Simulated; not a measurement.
Reactions of C$_{2}$H$_{7}$AlClN (`C[N](C)[AlH][Cl]`).

Gas-phase electronic energies from the program, PBE0-D4/def2-TZVP geometries. CCSD(T)/CBS is the MP2 limit (def2-TZVPP, def2-QZVPP) plus CCSD(T) − MP2 in def2-TZVPP, frozen cores. This one scheme is used for every species. Triplets are unrestricted, without spin–orbit coupling. For Ge outer-core shells are correlated without core-valence functions, which leaves a few kJ/mol of doubt a bond. Scalar relativity is left out up to krypton. One conformer a species, not always the lowest. Close contacts that the SMILES don't draw, and that count in the energies: O···B 1.68 Å in `BCO`; H···Al 1.99 Å in `B[NH][AlH][Cl]`.

Problem. Order these by ΔE at CCSD(T)/CBS, lowest first. (Best estimate.)
A. `C[N](C)[AlH][Cl]` + `CC(C)(C)C[SiH3]` → `CC(C)(C)[CH2][AlH][Cl]` + `CN(C)[SiH3]`
B. `C[N](C)[AlH][Cl]` + `[SH][GeH3]` → `C[S][GeH3]` + `C[NH][AlH][Cl]`
C. `C[N](C)[AlH][Cl]` → `[CH2]` (triplet) + `C[NH][AlH][Cl]`
D. `C[N](C)[AlH][Cl]` + H₂ → `C[N](C)[AlH2]` + HCl
E. `C[N](C)[AlH][Cl]` + `BN` → `B[NH][AlH][Cl]` + `CNC`
F. `C[N](C)[AlH][Cl]` + NH₃ → `[NH2][AlH][Cl]` + `CNC`
G. `C[N](C)[AlH][Cl]` + NH₃ → `C[N](C)[AlH][NH2]` + HCl
H. `C[N](C)[AlH][Cl]` + `BCO` → `BC[O][AlH][Cl]` + `CNC`

Solution. H (-40.7 kJ/mol), B (-16.6 kJ/mol), F (+0.1 kJ/mol), E (+22.0 kJ/mol), A (+50.7 kJ/mol), G (+85.4 kJ/mol), D (+151.9 kJ/mol), C (+406.9 kJ/mol).

Largest T1 diagnostic: 0.012, for `BN`.

Wall times of runs on species here (2 to 20 atoms): PBE0-D4/def2-TZVPP single point (19 runs), 0.05 to 14 s each on 2 to 4 threads, plus one NVIDIA H100 GPU for 2 of the runs; PBE0-D4/def2-TZVP vibrational analysis (16 runs), 0.15 s to 5.2 min each on 2 to 4 threads. They ran on various AMD EPYC, Arm Neoverse and Intel Xeon processors (where recorded). Some hosts and some GPUs were shared, so the times are rough. The program was a development build.
